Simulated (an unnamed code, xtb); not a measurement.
One start, two levels: C5H10, drawn as [CH]CCCC.

```xyz
15

C      0.5035     1.1703    -0.7159
C     -0.5288     0.0367    -0.6752
C      0.0043    -1.2207     0.0282
C      0.1617    -1.0318     1.5367
C     -0.0157     2.3379    -1.5404
H      1.4458     0.8075    -1.1786
H      0.7243     1.5332     0.3097
H     -1.4562     0.3860    -0.1699
H     -0.7971    -0.2404    -1.7186
H     -0.7141    -2.0511    -0.1452
H      0.9790    -1.5225    -0.4134
H      0.4395    -2.0007     2.0025
H      0.9646    -0.2991     1.7596
H     -0.7926    -0.6846     1.9868
H     -0.9181     2.7794    -1.0662
```
Charge 0, spin multiplicity 1.

With GFN2-xTB as run in xtb the first stationary point (minimum) lies 6.58 kcal/mol below the start; the intended bonds are there; point group C1.

**Question.** What does PBE0-D3(BJ)/def2-TZVP, restricted as run in the unnamed code give from the same start?

**Answer.** A different structure: the first stationary point (minimum) lies 86.1 kcal/mol below the start; it rearranges (lost C1–H7; formed C5–H7), SMILES C=CCCC; point group C1.
Bonds (Å): C1–C2 1.492, C1–C5 1.325, C1–H6 1.090, C2–C3 1.529, C2–H8 1.095, C2–H9 1.097, C3–C4 1.518, C3–H10 1.095, C3–H11 1.096, C4–H12 1.092, C4–H13 1.092, C4–H14 1.094, C5–H7 1.084, C5–H15 1.086; angles (°): C2–C1–C5 125.5, C2–C1–H6 115.7, C5–C1–H6 118.8, C1–C2–C3 113.0, C1–C2–H8 109.6, C1–C2–H9 108.9, C3–C2–H8 109.8, C3–C2–H9 108.6, H8–C2–H9 106.8, C2–C3–C4 113.1, C2–C3–H10 108.8, C2–C3–H11 109.0, C4–C3–H10 109.8, C4–C3–H11 109.8 (the first ones only). GFN2-xTB: The multiplicity was held at 1; other spin states were not compared, and one may lie lower.
PBE0-D3(BJ): Another start of this set ends 3.18 kcal/mol lower at this level (C=C(C)CC; C1). Bonds are judged by distance (1.2 times the sum of covalent radii, 1.32 for bridging hydrogen, 1.5 where pieces are held stiffly; atoms across a flat four-ring of two O, N, S or halogen bridges, and doubly bridged s-block atoms, are not joined).
